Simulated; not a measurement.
Input (CCSD(T)/aug-cc-pV(D+d)Z): A basis named .json is the Basis Set Exchange file of that set.

Input:
```yaml
crystal:
  periodic: [false, false, false]
  atoms:
    - {symbol: N, position_ang: [1.07238702, -0.44618538, -0.28071827]}
    - {symbol: Si, position_ang: [-0.43296683, 0.14426791, 0.08398509]}
    - {symbol: H, position_ang: [1.84356810, 0.03667354, 0.17499523]}
    - {symbol: H, position_ang: [-0.96645901, 0.12121007, 1.52536090]}
    - {symbol: H, position_ang: [-1.49683899, -0.64256067, -0.64344776]}
    - {symbol: H, position_ang: [-0.82544356, 1.58822401, -0.26767180]}
basis:
  gaussian:
    orbitals: aug-cc-pV_D+d_Z.json
total_charge: -1
magnetization: {spin_polarized: false}
correlation: {method: ccsd_t, electrons: outside_noble_gas}
output: {forces: true}
```

Output:

```
WARN dft: RAYON_NUM_THREADS=1 ignored (pool sized by the plan → 1); use --threads N
Functional definition: HF
integrals: 0.10 GiB planned
910 factors; integrals over basis functions are off by at most 1.0e-3 eV
mean field: 0.21 GiB planned
mean field evaluation 1: about -9405.5316 eV, gradient 2.1e1 eV
mean field evaluation 2: about -9405.5325 eV, gradient 2.1e1 eV
mean field evaluation 4: about -9406.9041 eV, gradient 3.3e0 eV
mean field evaluation 8: about -9406.9450 eV, gradient 1.0e-3 eV
mean field evaluation 16: about -9406.9435 eV, gradient 1.8e-1 eV
mean field -9406.94501501 eV, -345.6988530452 hartree, gradient 2.5e-6 eV, S^2 0.000000; 0 other end points of the search recorded, 0 dependent functions left out
6 core orbitals not correlated
reference -9406.94501501 eV, -345.6988530452 hartree; 7, 7 occupied and 78, 78 virtual orbitals, 910 factors
densities: 0.41 GiB planned
second order -8.65176918 eV of doubles, -0.00000000 eV of singles
coupled cluster: 0.29 GiB planned
cycle   1  -9.03085069 eV  change   -3.8e-1 eV  update   9.1e-2
cycle   2  -9.31532337 eV  change   -2.8e-1 eV  update   2.9e-2
cycle   3  -9.40965471 eV  change   -9.4e-2 eV  update   1.7e-2
cycle   4  -9.40851199 eV  change    1.1e-3 eV  update   4.3e-3
cycle   5  -9.40618751 eV  change    2.3e-3 eV  update   2.4e-3
cycle   6  -9.40663682 eV  change   -4.5e-4 eV  update   8.8e-4
cycle   7  -9.40670677 eV  change   -7.0e-5 eV  update   3.9e-4
cycle   8  -9.40660637 eV  change    1.0e-4 eV  update   1.9e-4
cycle   9  -9.40660198 eV  change    4.4e-6 eV  update   6.2e-5
cycle  10  -9.40663037 eV  change   -2.8e-5 eV  update   2.2e-5
cycle  11  -9.40660852 eV  change    2.2e-5 eV  update   1.0e-5
cycle  12  -9.40660857 eV  change   -4.6e-8 eV  update   4.0e-6
perturbative correction -0.33343759 eV, -0.0122536055 hartree
the calculation of the forces begins
Total energy: -9416.68506117 eV, -346.0567931395 hartree
Atom 0 at     1.072387    -0.446185    -0.280718 Å, force     0.582257    -0.536472    -0.393135 eV/Å
Atom 1 at    -0.432967     0.144268     0.083985 Å, force    -0.925556     0.350729     0.214166 eV/Å
Atom 2 at     1.843568     0.036674     0.174995 Å, force     0.381828     0.193250     0.188142 eV/Å
Atom 3 at    -0.966459     0.121210     1.525361 Å, force     0.004801    -0.014924     0.071973 eV/Å
Atom 4 at    -1.496839    -0.642561    -0.643448 Å, force    -0.055996    -0.059502    -0.053087 eV/Å
Atom 5 at    -0.825444     1.588224    -0.267672 Å, force     0.012668     0.066919    -0.028059 eV/Å
Dipole moment:    -0.177152     0.262932     0.201192 e Å
```
